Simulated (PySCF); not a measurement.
```xyz
5
charge -1 multiplicity 1, angstrom
At    0.0000    0.0000    0.0000
O     1.1247    1.1247   -1.1247
O    -1.1247   -1.1247   -1.1247
O     1.1247   -1.1247    1.1247
O    -1.1247    1.1247    1.1247
```

Computed with PBE0/[At def2-SVPD with ECP60, O def2-SVPD], scalar-relativistic core potentials, density fitting, no spin–orbit coupling, PySCF.

This geometry of AtO₄⁻ is a stationary point at this level.

What is the point group?

Td.

Is it a minimum?

Yes: all harmonic wavenumbers are real.

Which band is strongest in the infrared?

700 cm⁻¹ (t2), 250 km/mol.

What are the dipole moment and the gap between the highest occupied and lowest empty levels?

0.00 D about the centre of mass and 4.19 eV.

Give the ideal-gas entropy at 298.15 K and 1 bar by parts.

translation 178.9, rotation 91.3, vibration 45.6, spin 0.0; total 315.7 J/(mol K).

This need not be the most stable arrangement of these atoms. No spin–orbit coupling is included, which matters more the heavier the element.

Run time: the PySCF run behind this (5 atoms in its input) needed 23 s of wall time on 4 threads of Arm Neoverse V2. The host was shared with other jobs, which can slow a run.
